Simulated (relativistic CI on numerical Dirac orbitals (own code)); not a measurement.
Radial Dirac CI calculation of Mt LXXIX.

Command:

```sh
python run_levels.py task.json out
```

Input:

```
atom Mt  Z=109  charge=78  electrons=31
nucleus A=277  rms_radius_fm=6.0196
hamiltonian dirac-coulomb  breit=on  qed=on  c_scale=1
orbitals kli  potential=per-configuration
slater_scale 1
correlation none
mixing on
grid step=0.0125 r_max=2
scf mixing=0.4 start=previous max_iterations=150 tolerance=2e-08 node_fill=0.05
configurations
  [Ar] 3d10 4s2 4p
  [Ar] 3d10 4s2 4d
  [Ar] 3d10 4s 4p2
  [Ar] 3d10 4s2 4f
  [Ar] 3d10 4p3
end
```

Output:

```
SCF 1: [Ar] 3d10 4s2 4p
 iter      energy (Ha)   residual   last orbital (Ha)
    1    -37672.198096   5.39e+00   -219.39382
    2    -37767.380381   2.87e+00   -225.56393
    3    -37809.722454   6.28e-02   -232.97921
    4    -37809.765180   1.17e-02   -232.80118
    5    -37809.766330   6.42e-04   -232.74459
    6    -37809.766248   1.39e-05   -232.74516
    7    -37809.766248   4.94e-06   -232.74520
    8    -37809.766248   6.95e-08   -232.74522
    9    -37809.766248   5.89e-09   -232.74522
SCF 2: [Ar] 3d10 4s2 4d
 iter      energy (Ha)   residual   last orbital (Ha)
    1    -37785.365792   2.77e-02   -216.72124
    2    -37785.365711   1.66e-02   -216.54706
    3    -37785.365487   1.26e-04   -216.28708
    4    -37785.365489   1.16e-05   -216.28732
    5    -37785.365489   4.99e-06   -216.28733
    6    -37785.365490   1.36e-08   -216.28734
SCF 3: [Ar] 3d10 4s 4p2
 iter      energy (Ha)   residual   last orbital (Ha)
    1    -37782.175955   1.01e-02   -232.74522
    2    -37782.175916   6.14e-03   -232.67929
    3    -37782.175784   2.19e-04   -232.57939
    4    -37782.175793   5.33e-06   -232.57841
    5    -37782.175793   3.99e-06   -232.57839
    6    -37782.175793   3.62e-08   -232.57839
    7    -37782.175793   1.09e-09   -232.57839
SCF 4: [Ar] 3d10 4s2 4f
 iter      energy (Ha)   residual   last orbital (Ha)
    1    -37771.135469   2.72e-02   -203.96517
    2    -37771.136028   1.63e-02   -203.80053
    3    -37771.136036   5.52e-04   -203.55486
    4    -37771.136055   1.69e-05   -203.55538
    5    -37771.136055   8.47e-06   -203.55540
    6    -37771.136055   1.40e-07   -203.55542
      ... 1 steps not shown
SCF 5: [Ar] 3d10 4p3
 iter      energy (Ha)   residual   last orbital (Ha)
    1    -37753.885210   2.03e-02   -232.74522
    2    -37753.885258   1.23e-02   -232.61331
    3    -37753.885046   3.98e-04   -232.41356
    4    -37753.885067   1.05e-05   -232.41217
    5    -37753.885067   7.13e-06   -232.41216
    6    -37753.885067   5.51e-08   -232.41216
    7    -37753.885067   9.49e-10   -232.41216
orbital energies (Ha): 3s -545.6156  3p1/2 -529.8074  3p3/2 -444.0332  3d3/2 -420.4865  3d5/2 -404.9649  4s -270.5665  4p1/2 -263.4233  4p3/2 -232.7452
configuration averages (Ha): Dirac-Coulomb, Breit, QED
  4s2 4p                      -37809.766248   65.938781   51.076924
  4s2 4d                      -37785.365490   65.737420   51.015282
  4s 4p2                      -37782.175793   65.951599   50.865208
  4s2 4f                      -37771.136055   65.625310   51.008069
  4p3                         -37753.885067   65.967625   50.653252
levels: no., configuration, term, J, E (cm-1), weight
   1 4s2 4p                 2P*  1/2              0.0  1.00
   2 4s 4p2                 4P   1/2        1631718.0  0.47
   3 4s2 4p                 2P*  3/2        6624544.0  1.00
   4 4s 4p2                 4P   3/2        8035246.0  0.87
   5 4s 4p2                 2D   5/2        8169645.6  0.65
   6 4s 4p2                 2D   3/2        8336633.4  0.54
   7 4s 4p2                 2P   1/2        8363108.4  0.68
   8 4s2 4d                 2D   3/2        9030905.1  0.95
   9 4p3                    2P*  3/2       10009174.6  0.49
  10 4s2 4d                 2D   5/2       10219424.3  0.99
  11 4s2 4f                 2F*  5/2       12600560.3  1.00
  12 4s2 4f                 2F*  7/2       12986095.9  1.00
  13 4s 4p2                 4P   5/2       14730804.7  0.65
  14 4s 4p2                 2S   1/2       14981545.2  0.67
lowest total energy -37712.918958 Ha
end: converged
```

Against the reference input this run has: start potential previous. The reference run ends at -37712.918958 Ha with Breit and QED terms. The change (start potential previous) leaves the energy and the levels as they were.
